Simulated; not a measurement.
All-electron atom: the erbium ion Er4+ in [Xe] 4f10. Method: scalar-relativistic Kohn-Sham, LDA (Slater exchange, Perdew-Wang correlation), spin-polarised, spherical densities, point nucleus; open shells are filled with parallel spins first (spin-orbit coupling, left out, can overturn this in heavy ions); computed with a radial shooting solver on a logarithmic mesh with Libxc functionals.

Unscreened Slater integrals over Kohn-Sham orbitals (cm^-1). They are taken over the spin-up orbitals.

integral    value
F0(4f,4f)  281220
F2(4f,4f)  134240
F4(4f,4f)   84325
F6(4f,4f)   60692
F0(4f,5p)  173230
F2(4f,5p)   58437
G2(4f,5p)   28221
G4(4f,5p)   22322
F0(4f,5s)  193210
G3(4f,5s)   33717
F0(5p,5p)  143520
F2(5p,5p)   77696
F0(5p,5s)  152740
G1(5p,5s)  102530
F0(5s,5s)  164640

Derived for the open shells (J is the average intra-shell exchange parameter used in DFT+U). 4f: F4/F2 = 0.628, F6/F2 = 0.452, J = (286 F2 + 195 F4 + 250 F6)/6435 = 10880 cm^-1.

Cost: the calculation behind this took 0.26 s of wall time on one thread (processor not recorded).
